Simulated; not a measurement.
Input:

Input:
```yaml
crystal:
  periodic: [false, false, false]
  atoms:
    - {symbol: Ba, position_ang: [-0.00000000, -0.00000000, -0.31928863]}
    - {symbol: O, position_ang: [0.00000000, 0.00000000, 1.88015449]}
    - {symbol: H, position_ang: [0.00000000, 0.00000000, 2.83892715]}
basis:
  gaussian:
    orbitals: def2-TZVP
hamiltonian:
  xc: {name: r2SCAN}
magnetization: {spin_polarized: true, initial_magnetization: 1}
relax: {f_tol: 0.003, max_steps: 100}
```

Problem. Predict the final energy.

Solution. -101.35490 Eh (r2SCAN/def2-TZVP). The basis has 77 functions.

It need not be the lowest isomer of its formula.
